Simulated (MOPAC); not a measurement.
MOPAC input (PM3):

```
PM3 FORCE THERMO(298,298) PRECISE LET CHARGE=1 GEO-OK AUX(PRECISION=9) THREADS=1
B2F3

F     2.29680514 1   -0.27464147 1   -0.01859630 1
B     1.05609676 1   -0.12630834 1   -0.00855280 1
B    -0.65041146 1    0.07776567 1    0.00526551 1
F    -1.12933066 1    1.27198806 1    0.10003802 1
F    -1.39886120 1   -0.96965425 1   -0.07956634 1
```

Output:

```
 *******************************************************************************
 **                                                                           **
 **                              MOPAC v23.2.5                                **
 **                                                                           **
 *******************************************************************************
 ** MOPAC's Digital Object Identifier: https://doi.org/10.5281/zenodo.6511958 **
 **                                                                           **
 ** Please cite the open-source release paper for use of this MOPAC version:  **
 ** J. E. Moussa and J. J. P. Stewart (2026)                                  **
 ** MOPAC: An open-source semiempirical molecular orbital program             **
 ** J. Open Source Softw., 11(119), 8025, https://doi.org/10.21105/joss.08025 **
 *******************************************************************************

                              PM3 CALCULATION RESULTS

 *******************************************************************************
 *  PM3        - The PM3 Hamiltonian to be used
 *  GEO-OK     - OVERRIDE INTERATOMIC DISTANCE AND OTHER SAFETY CHECKS
 *
 *
 *
 *                 CHARGE ON SYSTEM = +1
 *
 *
 *
 *  LET        - OVERRIDE SOME SAFETY CHECKS
 *  PRECISE    - TIGHTER CRITERIA TO BE USED
 *  FORCE      - FORCE CALCULATION SPECIFIED
 *  AUX        - OUTPUT AUXILIARY INFORMATION
 *  THERMO     - THERMODYNAMIC QUANTITIES TO BE CALCULATED
 *******************************************************************************
PM3 FORCE THERMO(298,298) PRECISE LET CHARGE=1 GEO-OK AUX(PRECISION=9) THREADS=1
 B2F3

   ATOM   CHEMICAL          X               Y               Z
  NUMBER   SYMBOL      (ANGSTROMS)     (ANGSTROMS)     (ANGSTROMS)

     1       F          2.29680514  *  -0.27464147  *  -0.01859630  *
     2       B          1.05609676  *  -0.12630834  *  -0.00855280  *
     3       B         -0.65041146  *   0.07776567  *   0.00526551  *
     4       F         -1.12933066  *   1.27198806  *   0.10003802  *
     5       F         -1.39886120  *  -0.96965425  *  -0.07956634  *

          CARTESIAN COORDINATES

    NO.       ATOM           X           Y           Z

     1         F          2.2968     -0.2746     -0.0186
     2         B          1.0561     -0.1263     -0.0086
     3         B         -0.6504      0.0778      0.0053
     4         F         -1.1293      1.2720      0.1000
     5         F         -1.3989     -0.9697     -0.0796

  B: (PM3): J. J. P. STEWART, J. MOL. MOD., 10, 155-164 (2004)
  F: (PM3): J. J. P. STEWART, J. COMP. CHEM. 10, 209 (1989).

           Empirical Formula: F3 B2  =     5 atoms

      MOLECULAR POINT GROUP   :   C2v

[...]
 TRANSITION DIPOLE   1.0282         F 1 -- B 2         +29.6% ( 78.3%)      0.0%
 TRAVEL (Ang.)       0.1485         B 3 -- F 4         +10.6% ( 47.0%)      9.2%
 REDUCED MASS        6.0806         B 3 -- F 5         +10.6% ( 47.0%)      9.2%
 EFFECTIVE MASS     13.0565
 FORCE CONSTANT      0.9064

 VIBRATION          5    2A1         ATOM PAIR     ENERGY CONTRIBUTION    RADIAL
 FREQUENCY           518.12         B 2 -- B 3         +51.3% (143.6%)    100.0%
 TRANSITION DIPOLE   2.8798         B 3 -- F 4         +22.7% ( 95.5%)      3.7%
 TRAVEL (Ang.)       0.1911         B 3 -- F 5         +22.7% ( 95.5%)      3.7%
 REDUCED MASS        3.5644         F 1 -- B 2          +3.3% ( 36.5%)    100.0%
 EFFECTIVE MASS     17.4068
 FORCE CONSTANT      0.5638

 VIBRATION          6    2B1         ATOM PAIR     ENERGY CONTRIBUTION    RADIAL
 FREQUENCY           610.84         B 2 -- B 3         +40.6% ( 90.6%)      0.0%
 TRANSITION DIPOLE   0.3226         B 3 -- F 5         +27.8% ( 75.0%)      0.0%
 TRAVEL (Ang.)       0.1383         B 3 -- F 4         +27.8% ( 75.0%)      0.0%
 REDUCED MASS        5.7705         F 1 -- B 2          +3.8% ( 27.9%)      0.0%
 EFFECTIVE MASS     11.4801
 FORCE CONSTANT      1.2686

 VIBRATION          7    3A1         ATOM PAIR     ENERGY CONTRIBUTION    RADIAL
 FREQUENCY          1339.18         B 3 -- F 5         +41.4% ( 78.7%)     65.3%
 TRANSITION DIPOLE   5.0395         B 3 -- F 4         +41.4% ( 78.7%)     65.3%
 TRAVEL (Ang.)       0.1001         B 2 -- B 3         +16.9% ( 50.2%)    100.0%
 REDUCED MASS        5.0235         F 1 -- B 2          +0.4% (  7.7%)    100.0%
 EFFECTIVE MASS     14.8490
 FORCE CONSTANT      5.3080

 VIBRATION          8    3B2         ATOM PAIR     ENERGY CONTRIBUTION    RADIAL
 FREQUENCY          1814.41         B 3 -- F 5         +37.0% ( 87.9%)     88.1%
 TRANSITION DIPOLE   4.3434         B 3 -- F 4         +37.0% ( 87.9%)     88.1%
 TRAVEL (Ang.)       0.0756         B 2 -- B 3         +26.0% ( 73.7%)      0.0%
 REDUCED MASS        6.4946
 EFFECTIVE MASS     12.7631
 FORCE CONSTANT     12.5971

 VIBRATION          9    4A1         ATOM PAIR     ENERGY CONTRIBUTION    RADIAL
 FREQUENCY          1832.28         F 1 -- B 2         +67.0% ( 99.5%)    100.0%
 TRANSITION DIPOLE   3.4169         B 2 -- B 3         +32.7% ( 69.5%)    100.0%
 TRAVEL (Ang.)       0.0731         B 3 -- F 4          +0.1% (  4.2%)     29.9%
 REDUCED MASS        6.8806         B 3 -- F 5          +0.1% (  4.2%)     29.9%
 EFFECTIVE MASS     13.1196
 FORCE CONSTANT     13.6101

      SYMMETRY NUMBER FOR POINT-GROUP C2v =  2

          SYSTEM IS A GROUND STATE

 B2F3

          MOLECULE IS NOT LINEAR

          THERE ARE  9 GENUINE VIBRATIONS IN THIS SYSTEM
          THIS THERMODYNAMICS CALCULATION IS LIMITED TO
          MOLECULES WHICH HAVE NO INTERNAL ROTATIONS

                    CALCULATED THERMODYNAMIC PROPERTIES
                                          *
   TEMP. (K)   PARTITION FUNCTION   H.O.F.    ENTHALPY  HEAT CAPACITY ENTROPY
                                   KCAL/MOL   CAL/MOLE    CAL/K/MOL  CAL/K/MOL

 298.00  VIB.     0.4404D+01                  1312.5669     8.8667     7.3507
         ROT.     0.5409D+05                   888.2803     2.9808    24.6383
         INT.     0.2382D+06                  2200.8472    11.8475    31.9890
         TRA.     0.6739D+27                  1480.4672     4.9680    38.9986
         TOT.                        9.359    3681.3144    16.8155    70.9875

   *: NOTE: HEATS OF FORMATION ARE RELATIVE TO THE
            ELEMENTS IN THEIR STANDARD STATE AT 298K
              (=  Standard Enthalpy of Formation).

            Hvib:  Zero-point energy is not included.
                   frequencies of less than zero cm-1 are not included.
            Hrot = (3/2)RT
            Htra = (3/2)RT + pV = (5/2)RT

            Heat capacity is Cp, not Cv

          For more information, see: HTTP://OpenMOPAC.net/Manual/thermochemistry.html

           FORCE CONSTANT IN CARTESIAN COORDINATES (Millidynes/A)

    ATOM   CHEMICAL       X               Y               Z
   NUMBER   SYMBOL  FORCE CONSTANT  FORCE CONSTANT  FORCE CONSTANT

      1       F       12.664301        0.199289        0.185033
      2       B       14.824323        1.188295        0.736205
      3       B        6.176840       15.461084        1.709079
      4       F        2.977844        8.505048        0.200029
      5       F        2.977603        8.505288        0.200029

 **********************
 *                    *
 * JOB ENDED NORMALLY *
 *                    *
 **********************

 == MOPAC DONE ==
```

The dipole moment of an ion depends on the origin.
